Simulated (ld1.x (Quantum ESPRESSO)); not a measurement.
# Pseudopotential generation for At (Z = 85): RRKJ, BLYP, scalar-relativistic.

ld1.x (Quantum ESPRESSO) 7.5 was run on this input:

```
&input
   title='At', zed=85., rel=1, dft='BLYP', iswitch=3,
   config='[Xe] 4f14 5d10 6s2 6p5',
   nld=3, rlderiv=1.65, eminld=-11.0, emaxld=5.0, deld=0.04
 /
 &inputp
   pseudotype=2, tm=.false., lloc=-2, rcloc=1.30,
   nlcc=.false.,
   file_pseudopw='At.UPF', file_wfcaegen='ae.wfc', file_wfcncgen='nc.wfc', file_beta='beta', file_chi='chi'
 /
3
6S  1  0   2.00   0.00  1.50  1.50  0.0
5P  2  1   6.00   0.00  1.00  1.00  0.0
5D  3  2  10.00   0.00  1.30  1.30  0.0
 &test
   configts(1)='5p6 5d10 6s2 6p5'
 /
```

Command:

```bash
ld1.x < At.in > At.out
```

Resulting log (shortened: banner, matrices, multipoles, cross overlaps and the repeated all-electron block are left out):

```
[... start of the log left out ...]
     s(2S/2S) =  1.000000  <r> =   0.0643  <r2> =    0.0049  r(max) =   0.0541
     s(2P/2P) =  1.000000  <r> =   0.0588  <r2> =    0.0042  r(max) =   0.0454
     s(3S/3S) =  1.000000  <r> =   0.1659  <r2> =    0.0315  r(max) =   0.1526
     s(3P/3P) =  1.000000  <r> =   0.1685  <r2> =    0.0329  r(max) =   0.1545
     s(4S/4S) =  1.000000  <r> =   0.3632  <r2> =    0.1488  r(max) =   0.3438
     s(4P/4P) =  1.000000  <r> =   0.3885  <r2> =    0.1714  r(max) =   0.3614
     s(3D/3D) =  1.000000  <r> =   0.1528  <r2> =    0.0273  r(max) =   0.1249
     s(5S/5S) =  1.000000  <r> =   0.7882  <r2> =    0.6951  r(max) =   0.7370
     s(5P/5P) =  1.000000  <r> =   0.8949  <r2> =    0.9011  r(max) =   0.8145
     s(4D/4D) =  1.000000  <r> =   0.4064  <r2> =    0.1904  r(max) =   0.3706
     s(4F/4F) =  1.000000  <r> =   0.4178  <r2> =    0.2072  r(max) =   0.3270
     s(5D/5D) =  1.000000  <r> =   1.1234  <r2> =    1.4496  r(max) =   0.9703
     s(6S/6S) =  1.000000  <r> =   1.9503  <r2> =    4.2906  r(max) =   1.7029
     s(6P/6P) =  1.000000  <r> =   2.6467  <r2> =    8.0802  r(max) =   2.1594

     ------------------------ End of All-electron run ------------------------

     --------------------- Generating NC pseudopotential ---------------------

      Generating local potential from pseudized AE potential:
      Matching radius rcloc =   1.3000
      Enforcing V''(0)=0 (lloc=-2)

      Local pseudo, rcloc= 1.293 Estimated cut-off energy=    19.07 Ry
     Message from routine compute phi:
     negative determinant

      ld=   0.572236 f2ae  2.736540 faenor  0.234490
           0        1286        1285   100.21809323022492

 %%%%%%%%%%%%%%%%%%%%%%%%%%%%%%%%%%%%%%%%%%%%%%%%%%%%%%%%%%%%%%%%%%%%%%%%%%%%%%
     Error in routine compute_chi (1):
     n is too large
 %%%%%%%%%%%%%%%%%%%%%%%%%%%%%%%%%%%%%%%%%%%%%%%%%%%%%%%%%%%%%%%%%%%%%%%%%%%%%%

     stopping ...
```

The run stopped because the Bessel-function wave could not be built (negative determinant in compute_phi), and the routine for χ then failed on it.

The run took about 0.13 s on one core of a shared server CPU.
